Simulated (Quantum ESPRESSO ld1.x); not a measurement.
All-electron atom: Rn3+ in [Hg] 6p1 7s2 (not the ground configuration). All-electron calculation, scalar-relativistic Kohn-Sham, OLYP, spin-unpolarised, spherical densities, point nucleus. Program: ld1.x of Quantum ESPRESSO 7.5.

Normalised radial functions P(r) = r R(r), r in bohr:

r,5s
0.002443,0.1972
0.003949,0.2406
0.006382,0.2560
0.01023,0.2004
0.01653,0.0232
0.02672,-0.2520
0.04284,-0.3875
0.06923,-0.0212
0.1119,0.5402
0.1808,0.0166
0.2899,-0.7967
0.4684,0.4393
0.757,1.3736
1.214,0.5400
1.961,0.0436
3.17,0.0004
5.123,0.0000
8.212,0.0000
13.27,0.0000

5s: eigenvalue -242.31 eV, 4 radial nodes at r = 0.0173, 0.0703, 0.182, 0.417 bohr, <r> = 0.768 bohr, 90 % of the charge inside 1.09 bohr.

Run time: the calculation behind this took 0.85 s (wall time) on one thread (processor not recorded).
